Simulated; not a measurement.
`CC(=S)[SiH](F)Cl` + `N=C=O` → `O=C=N[SiH](F)Cl` + `CC=S` at 500 K and 1 bar (ligand exchange at the Si–C bond).

Gas-phase electronic energies from the program, PBE0-D4/def2-TZVP geometries. CBS: MP2 limit from def2 TZ/QZ plus the TZ coupled-cluster correction, frozen cores. This one scheme is used for every species. Each species was taken in one conformer, which may not be the lowest.

```json
{"species": "`CC(=S)[SiH](F)Cl`", "CCSD(T)/CBS energy (Eh)": "-1325.04179", "H − E (kJ/mol)": "203.5", "S (J/(mol·K))": "454.6"}
{"species": "`N=C=O`", "CCSD(T)/CBS energy (Eh)": "-168.51995", "H − E (kJ/mol)": "77.7", "S (J/(mol·K))": "264.2"}
{"species": "`O=C=N[SiH](F)Cl`", "CCSD(T)/CBS energy (Eh)": "-1017.33874", "H − E (kJ/mol)": "115.3", "S (J/(mol·K))": "418.1"}
{"species": "`CC=S`", "CCSD(T)/CBS energy (Eh)": "-476.26007", "H − E (kJ/mol)": "167.9", "S (J/(mol·K))": "307.9"}
```

H − E and S are ideal-gas, rigid-rotor, harmonic terms from PBE0-D4/def2-TZVP, for one conformer and one mirror image of each species. 1 Eh = 2625.50 kJ/mol, R = 8.31446 J/(mol·K).

Question: By hand: ΔE, ΔH, ΔS and ΔG.

Answer: ΔE = (-1017.33874) + (-476.26007) − (-1325.04179) − (-168.51995) = -0.03707 Eh = -97.3 kJ/mol. Δ(H − E) = 115.3 + 167.9 − 203.5 − 77.7 = 2.0, so ΔH = -95.3 kJ/mol. ΔS = 418.1 + 307.9 − 454.6 − 264.2 = 7.2 J/(mol·K). ΔG = -95.3 − 500 × (7.2)/1000 = -98.9 kJ/mol.

Question: By hand: the equilibrium constant, and the temperature at which ΔG would vanish if ΔH and ΔS stayed fixed.

Answer: log₁₀ K = −ΔG/(RT ln 10) = 10.3. ΔH and −TΔS have one sign here, so there is no such temperature.

The number of gas molecules stays the same, so ΔS is small and ΔH decides. A doubt of 5 kJ/mol in ΔE shifts log₁₀ K by 0.5 here. Other conformers and mirror images would add mixing entropy, several J/(mol·K) or more a flexible species. Modes under 60 cm⁻¹, often nearly free rotors, make the harmonic entropy too high. These are equilibria of isolated gas molecules and say nothing of rates. Largest T1 diagnostic: 0.018 (customary marks: 0.02 for closed shells, 0.045 for open ones).

ΔS is within the doubt of such terms, so its sign, and with it that verdict, could turn.

Wall-clock times of runs on species here (4 to 10 atoms): PBE0-D4/def2-TZVP relaxation (4 runs), 6 s to 4.2 min each; PBE0-D4/def2-TZVP vibrational analysis (4 runs), 16 s to 8 min each. They ran on 2 to 4 threads of Arm Neoverse V1 (where recorded). Some hosts were shared, so the times are rough. The program was a development build.
